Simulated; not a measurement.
Valence configurations of Lr (all share [Rn]). Calculated with a radial shooting solver on a logarithmic mesh with Libxc functionals: Dirac Kohn-Sham, PBE, spin-unpolarised, spherical densities, point nucleus; open shells fill j = l - 1/2 first. Energies are relative to 5f14 7s2 7p1; eigenvalues in eV.

valence                   E (eV)  e(5f5/2)  e(5f7/2)  e(6d3/2)  e(7p1/2)  e(7p3/2)
5f14 6d1 7s2              -0.161   -12.539    -9.893    -1.532         -         -
5f14 7s2 7p1               0.000   -14.774   -12.123         -    -2.382         -
5f14 7s1.5 7p1.5           1.881   -15.409   -12.758         -    -2.649         -
5f14 7s1 7p2               3.801   -16.020   -13.367         -    -2.900         -
5f14 6d2 7p1               6.743   -13.035   -10.390    -2.093    -2.179         -
5f13.5 6d0.5 7s1.5 7p1.5   7.045   -17.871   -15.163    -3.927    -2.767         -
5f14 7p3                   9.028   -18.008   -15.352         -    -3.772    -2.462
5f13 7s2 7p2              12.974   -22.390   -19.619         -    -3.355         -
5f13 6d2 7p2              17.743   -19.572   -16.812    -4.219    -2.893         -
5f12 6d2 7s2 7p1          25.824   -24.616   -21.742    -5.128    -2.740         -

NIST lists [Rn] 5f14 7s2 7p1 as the ground configuration; this level of theory puts 5f14 6d1 7s2 lower, by 0.161 eV. The energies are those of spherical spin-averaged densities, not of single terms.

Cost: 10 timed runs behind this took 0.26 to 0.29 s of wall time each (median 0.27 s), on one thread (processor not recorded).
